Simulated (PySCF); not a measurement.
H$_{4}$Cl$_{4}$Ga$_{2}$N$_{2}$, singlet, geometry from GFN2-xTB (such geometries of metal compounds can be far from the true shape); PBE/def2-SVP (PySCF).

Input for PySCF:
```python
from pyscf import gto, scf, dft

mol = gto.M(
    atom='''
Ga    1.43920067   -0.03095582   -0.00387373
Ga   -1.43919469    0.03098171    0.00553196
N     0.03113864    1.44933802   -0.01478942
H     0.04139656    2.05141753   -0.84034859
H     0.04708834    2.06695667    0.79916287
Cl    2.38756863   -0.02236163    1.84162503
Cl    2.35814627   -0.07985367   -1.86329403
N    -0.03108137   -1.44908992    0.03068180
H    -0.04721975   -2.07664370   -0.77558659
H    -0.04109637   -2.04099934    0.86360946
Cl   -2.37423959    0.08010331    1.85718512
Cl   -2.37151971    0.02191963   -1.84783897
''',
    basis='def2-svp',
    verbose=4,
)

mf = dft.RKS(mol)
mf.xc = 'pbe'
mf.kernel()
mf.analyze()
```

It wrote (shortened):

```
PySCF version 2.14.0

[INPUT] verbose = 4
[INPUT] num. atoms = 12
[INPUT] num. electrons = 148
[INPUT] charge = 0
[INPUT] spin (= nelec alpha-beta = 2S) = 0
[INPUT] symmetry False subgroup None
[INPUT] Mole.unit = angstrom
[INPUT] Symbol           X                Y                Z      unit          X                Y                Z       unit  Magmom
[...]
nuclear repulsion = 1668.30462616787
number of shells = 80
number of NR pGTOs = 368
number of NR cGTOs = 184
basis = def2-svp
ecp = {}

******** <class 'pyscf.dft.rks.RKS'> ********
method = RKS
initial guess = minao
damping factor = 0
level_shift factor = 0
DIIS = <class 'pyscf.scf.diis.CDIIS'>
diis_start_cycle = 1
diis_space = 8
diis_damp = 0
SCF conv_tol = 1e-09
SCF conv_tol_grad = None
SCF max_cycles = 50
direct_scf = True
direct_scf_tol = 1e-13
XC library pyscf.dft.libxc version 7.1.2
    S. Lehtola, C. Steigemann, M. J. T. Oliveira, and M. A. L. Marques,  SoftwareX 7, 1–5 (2018)
XC functionals = pbe
    J. P. Perdew, K. Burke, and M. Ernzerhof,  Phys. Rev. Lett. 77, 3865 (1996)
    J. P. Perdew, K. Burke, and M. Ernzerhof,  Phys. Rev. Lett. 78, 1396 (1997)
    J. P. Perdew, K. Burke, and M. Ernzerhof,  Phys. Rev. Lett. 77, 3865 (1996)
    J. P. Perdew, K. Burke, and M. Ernzerhof,  Phys. Rev. Lett. 78, 1396 (1997)
radial grids:
    Treutler-Ahlrichs [JCP 102, 346 (1995); DOI:10.1063/1.469408] (M4) radial grids

becke partition: Becke, JCP 88, 2547 (1988); DOI:10.1063/1.454033
pruning grids: <function nwchem_prune>
grids dens level: 3
symmetrized grids: False
atomic radii adjust function: <function treutler_atomic_radii_adjust>
small_rho_cutoff = 0
Set gradient conv threshold to 3.16228e-05
Initial guess from minao.
tot grids = 184368
init E= -5799.70378336637
[...]
cycle= 1 E= -5799.92502746792  delta_E= -0.221  |g|= 1.18  |ddm|= 4.04
[...]
cycle= 2 E= -5799.51540056742  delta_E= 0.41  |g|= 1.95  |ddm|= 2.69
[...]
cycle= 3 E= -5800.13427325617  delta_E= -0.619  |g|= 0.137  |ddm|= 1.85
[...]
cycle= 4 E= -5800.13904108163  delta_E= -0.00477  |g|= 0.048  |ddm|= 0.209
[...]
cycle= 5 E= -5800.13931683679  delta_E= -0.000276  |g|= 0.032  |ddm|= 0.0697
[...]
cycle= 6 E= -5800.13956166336  delta_E= -0.000245  |g|= 0.00236  |ddm|= 0.0384
[...]
cycle= 7 E= -5800.13956338581  delta_E= -1.72e-06  |g|= 0.000587  |ddm|= 0.00397
[...]
cycle= 8 E= -5800.13956344884  delta_E= -6.3e-08  |g|= 7.95e-05  |ddm|= 0.000633
[...]
cycle= 9 E= -5800.13956345064  delta_E= -1.8e-09  |g|= 1.46e-05  |ddm|= 0.000108
[...]
cycle= 10 E= -5800.1395634507  delta_E= -6.46e-11  |g|= 2.35e-06  |ddm|= 2.01e-05
[...]
Extra cycle  E= -5800.1395634507  delta_E= 7.28e-12  |g|= 2.98e-06  |ddm|= 6e-06
converged SCF energy = -5800.1395634507
**** SCF Summaries ****
Total Energy =                       -5800.139563450697096
Nuclear Repulsion Energy =            1668.304626167870310
One-electron Energy =               -11390.685498164715682
Two-electron Energy =                 3922.241308546148503
Two-electron Coulomb Energy =         4199.404680557587199
DFT Exchange-Correlation Energy =     -277.163372011438810
HOMO-LUMO gap [eV] =                     6.000756830395266
**** MO energy ****
[...]
 ** Mulliken pop on meta-lowdin orthogonal AOs  **
 ** Mulliken pop  **
 ** Mulliken atomic charges  **
charge of    0Ga =      0.52462
charge of    1Ga =      0.52462
charge of    2N =     -0.52216
charge of    3H =      0.23654
charge of    4H =      0.23653
charge of    5Cl =     -0.23799
charge of    6Cl =     -0.23754
charge of    7N =     -0.52216
charge of    8H =      0.23654
charge of    9H =      0.23653
charge of   10Cl =     -0.23799
charge of   11Cl =     -0.23754
Dipole moment(X, Y, Z, Debye):  0.00009,  0.00038,  0.02495
```
